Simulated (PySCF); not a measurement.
PySCF input:

```python
from pyscf import gto, scf, dft

mol = gto.M(
    atom='''
    B    -0.66503886    0.05057511   -0.01894431
    N     0.70388039    0.07004987    0.02414072
    H    -1.37605239   -0.96558513   -0.07461875
    H    -1.30721419    1.10293443   -0.00402462
    H     1.08129813   -0.88057398    0.00437982
    ''',
    basis='def2-tzvpd',
    charge=-1,
    spin=0,
    verbose=4,
)

mf = dft.RKS(mol, xc='mn15').density_fit(auxbasis='def2-universal-jkfit')
mf.grids.level = 4
mf.conv_tol = 1e-9
mf.max_cycle = 100
mf.max_memory = 1500
mf.kernel()
if not mf.converged:
    mf = mf.newton()
    mf.kernel(mf.make_rdm1())
mf.analyze()
```

Task: Predict the final energy.

Result: -81.35424 Eh (MN15/def2-TZVPD).
